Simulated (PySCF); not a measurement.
C3H6BNO2, SMILES O1CB(CN=C1)O.

Geometry optimised at ωB97X-D3(BJ)/def2-SVP. The structure was generated by enumeration, and PubChem lists no compound with its InChIKey, so it may never have been made. One conformer was computed; it need not be the lowest.

Two levels are set side by side: PBE/def2-TZVP (PySCF) and M06-2X/def2-TZVP (PySCF). Same geometry, gas phase. Differences are taken from unrounded values.

```csv
quantity,M06-2X
orbital gap (eV),9.12
highest occupied level (eV),-8.27
lowest empty level (eV),0.85
dipole moment (D),3.33
mean polarisability (bohr³),58.9
```

### Question
What does PBE give, and how far is it from M06-2X? (Estimate from the structure and the level; the computed values follow.)

### Answer

| quantity | PBE | PBE minus M06-2X |
|---|---|---|
| orbital gap (eV) | 4.29 | -4.84 |
| highest occupied level (eV) | -5.38 | 2.89 |
| lowest empty level (eV) | -1.09 | -1.94 |
| dipole moment (D) | 3.31 | -0.02 |
| mean polarisability (bohr³) | 62.8 | 3.9 |

Without exact exchange PBE keeps part of each electron's self-repulsion, which lifts occupied levels and narrows the gap. PBE's more diffuse valence density responds more strongly to a field. Differences between two approximate levels are no errors against the true value.

Rough cost on one machine, each run with all the roots and properties that it gave: M06-2X against PBE about 3 times.
